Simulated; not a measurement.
The numbers below are computed, except where a source is named.
Exchange energies: the exact (Fock) value of the Kohn-Sham orbitals and density-functional approximations, in hartree. Species: As4+ [Ar] 3d10 4s1; Cr12+ [Ne] 3s2. Code: a radial shooting solver on a logarithmic mesh with Libxc functionals. Model: non-relativistic Kohn-Sham, r2SCAN, spin-polarised, spherical densities, point nucleus; meta-GGA in the generalised Kohn-Sham scheme. Every spin shell is full or empty, so the densities are truly spherical. Functionals are evaluated on that one density, not self-consistently.

functional      As4+     Cr12+
exact       -80.2423  -38.4534
LDA          -75.643   -35.412
B88          -80.347   -38.443
revPBE       -80.129   -38.393
WC           -79.466   -37.835
SOGGA        -78.174   -37.096
EV93         -80.408   -38.899
Tao-Mo       -79.777   -38.348
MVS          -80.306   -38.293

Time and hardware: of two timed runs behind this, the shorter took 0.08 s of wall time and the longer 0.13 s, on one thread (processor not recorded).
